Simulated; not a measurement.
Reactions of CH4BNO, SMILES `N=CBO`.

Program: an electronic-structure code. Geometries: PBE0-D4/def2-TZVP. ΔE: electronic, gas phase. CCSD(T)/CBS is the MP2 limit (def2-TZVPP, def2-QZVPP) plus CCSD(T) − MP2 in def2-TZVPP, frozen cores. This one scheme is used for every species. Functionals use def2-TZVPP. For Br, Ge outer-core shells are correlated without core-valence functions, which leaves a few kJ/mol of doubt a bond. Scalar relativity is left out up to krypton. Each species was taken in one conformer, which may not be the lowest.

```
                                                        reaction  PBE-D4 (kcal/mol)
                       `N=CBO` + `C=C(N)S` → `C=C(N)SBO` + `C=N`              -18.7
`N=CBO` + `[Cl][GeH]([Cl])[Br]` → `N=CB(O)Cl` + `[Cl][GeH2][Br]`               -4.4
                             `N=CBO` + `C=CS` → `C=CSBO` + `C=N`              -12.5
                            `N=CBO` + `CCCF` → `N=CBCCF` + CH₃OH               49.8
```

**Question.** Give the CCSD(T)/CBS values in the same order. (An estimate is asked.)

**Answer.** The program gave: -17.8, -3.8, -11.9, 51.0 kcal/mol.

Largest T1 diagnostic: 0.014, for `N=CBO`.

Wall-clock times of runs on species here (5 to 13 atoms): PBE-D4/def2-TZVPP single point (12 runs), 0.7 to 3.1 s each; CCSD(T)/def2-QZVPP single point (3 runs), 21 s to 5.6 min each. They ran on 2 to 4 threads of various Arm Neoverse and Intel Xeon processors (where recorded). Some hosts were shared with other jobs. The program was a development build.
